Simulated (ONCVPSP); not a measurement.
**Building the ONCV potential for Np (Z = 93) (PBEsol, scalar-relativistic).**

Np (Z = 93), optimised norm-conserving Vanderbilt (ONCV), made with ONCVPSP 4.0.1 (PBEsol, scalar-relativistic). Core [Xe] 4f14, reference 5d10 5f4 6s2 6p6 6d1 7s1 (charge +1). Waves: 6s+7s: rc 2.30 bohr, ncon 3, nbas 8, qcut 5.4 1/bohr, 2 projectors; 6p: rc 1.80 bohr, ncon 4, nbas 7, qcut 4.4 1/bohr, 2 projectors, debl 2.3 Ha; 5d+6d: rc 1.50 bohr, ncon 4, nbas 8, qcut 11.2 1/bohr, 2 projectors; 5f: rc 1.85 bohr, ncon 4, nbas 7, qcut 10.2 1/bohr, 2 projectors, debl 2.5 Ha. Local part: polynomial inside 1.35 bohr (lpopt 2, dvloc0 3 Ha). Core correction: Teter function, fcfact 3.5, rcfact 1.1.

All-electron outer shells of the reference configuration (PBEsol, scalar-relativistic, ld1.x):

| shell | level (eV) | outermost node (bohr) | outermost maximum (bohr) |
| --- | --- | --- | --- |
| 5p | -223.44 | 0.40 | 0.69 |
| 5d | -110.78 | 0.42 | 0.78 |
| 6s | -56.21 | 0.76 | 1.32 |
| 6p | -30.20 | 0.87 | 1.58 |
| 5f | -10.45 | 0.43 | 1.02 |
| 7s | -9.48 | 1.70 | 3.25 |
| 6d | -7.93 | 1.05 | 2.29 |

**Question.** Does the generator finish with these settings?

**Answer.** Yes, a potential is produced and its reference levels are reproduced.

**Question.** Estimate the cutoffs (Ha) at which the residual kinetic energy of the hardest occupied pseudo-wave falls to 1 and 0.1 mHa per electron.

**Answer.** 44 Ha and 50 Ha.

**Question.** What does a ghost test show?

**Answer.** No bound ghost flagged; GHOST(+) flagged for s at 109.9 eV.

**Question.** Tests: 5d10 5f4 6s2 6p6 6d1 7s2; 5d10 5f4 6s2 6p6 6d1 7s0; 5d10 5f4 6s2 6p6 6d0 7s0; 5d10 5f3 6s2 6p6 6d0 7s0. Which has the largest error in its energy relative to the reference configuration, and how large is it?

**Answer.** 5d10 5f3 6s2 6p6 6d0 7s0, with +59 meV (all-electron minus pseudo) on +64.80 eV.

Time and hardware: the ONCVPSP run behind this took 6 s of wall time on one thread (processor not recorded).
